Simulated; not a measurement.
Reaction (redistribution): `[CH3][Ga]([CH3])[C]#N` + `[OH][SnH2][F]` → `[CH3][Ga]([CH3])[OH]` + `N#[C][SnH2][F]`

Calculated with an electronic-structure code (gas phase, PBE0-D4/def2-TZVP geometries, no zero-point term in ΔE). CCSD(T)/CBS is the MP2 limit (def2-TZVPP, def2-QZVPP) plus CCSD(T) − MP2 in def2-TZVPP, frozen cores. DFT in def2-TZVPP. B3LYP here is the variant with VWN-RPA as its local correlation; programs differ in this. Elements past krypton have def2 core potentials. For Ga, Sn outer-core shells are correlated without core-valence functions, which leaves a few kJ/mol of doubt a bond. Scalar relativity is left out up to krypton. One conformer a species, not always the lowest.

**Question.** Is it downhill or uphill in electronic energy at CCSD(T)/CBS, and by how much? (Estimate.)

**Answer.** Computed: Nearly level: ΔE = -1.8 kJ/mol.

**Question.** What do these levels give: PBE-D4, r2SCAN-D4, B3LYP-D4, BHLYP-D4, B2PLYP, PBE-QIDH, B3LYP, CAM-B3LYP, HF/def2-SVP, MP2/def2-QZVPP, SCS-MP2/def2-QZVPP, HF/CBS(def2)? (Estimate.)

**Answer.** The program gave: PBE-D4 -1.6, r2SCAN-D4 -1.0, B3LYP-D4 -0.8, BHLYP-D4 0.1, B2PLYP -3.0, PBE-QIDH -2.7, B3LYP -1.0, CAM-B3LYP -1.4, HF/def2-SVP -6.6, MP2/def2-QZVPP -3.1, SCS-MP2/def2-QZVPP -2.9, HF/CBS(def2) 2.9 kJ/mol.

Largest T1 diagnostic among the species: 0.014.

Leaving LDA and LC-ωPBE aside and taking each functional with its dispersion term where it has one, the values, not all of them listed here, spread over 3.4 kJ/mol, from B2PLYP to B97M-V. In def2-TZVPP, CCSD(T) changes the Hartree–Fock value by −8.2 kJ/mol (the triples alone add −0.7 kJ/mol) and MP2 changes it by −7.9 kJ/mol. At CCSD(T), def2-SVP lies −13.8 kJ/mol from the extrapolated value and def2-TZVPP −4.4 kJ/mol.

Wall times of runs on species here (6 to 11 atoms): PBE-D4/def2-TZVPP single point (4 runs), 1.4 to 4.4 s each on 2 to 4 threads; r2SCAN-D4/def2-TZVPP single point (4 runs), 2.4 to 9 s each on 2 to 4 threads; B97M-V/def2-TZVPP single point (4 runs), 4.1 to 18 s each on 2 to 4 threads; PBE0-D4/def2-TZVP vibrational analysis (4 runs), 45 s to 2.1 min each on 2 to 4 threads, plus one NVIDIA H100 GPU for one of the runs. The processor was AMD EPYC 7R13 (where recorded). Some hosts and some GPUs were shared, and the program was a development build.
